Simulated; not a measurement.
All-electron atom: Am60+ in [Ar] 3d10 4s2 4p5 (the NIST ground configuration). All-electron calculation, scalar-relativistic Kohn-Sham, PBE, spin-unpolarised, spherical densities, point nucleus. Program: a radial shooting solver on a logarithmic mesh with Libxc functionals.

Normalised radial functions P(r) = r R(r), r in bohr:

r,4p
0.0006734,0.0078
0.0009576,0.0137
0.001362,0.0238
0.001952,0.0420
0.002775,0.0727
0.003946,0.1244
0.005656,0.2117
0.008042,0.3451
0.01153,0.5408
0.01639,0.7747
0.0233,0.9732
0.0334,0.9551
0.0475,0.4802
0.06808,-0.5093
0.0968,-1.3516
0.1376,-0.9221
0.1973,0.9786
0.2805,2.2167
0.3989,1.4373
0.5717,0.3106
0.8129,0.0182

4p: eigenvalue -4100.2 eV, 2 radial nodes at r = 0.0575, 0.167 bohr, <r> = 0.290 bohr, 90 % of the charge inside 0.413 bohr.

Run time: the calculation behind this took 0.14 s on one thread (processor not recorded).
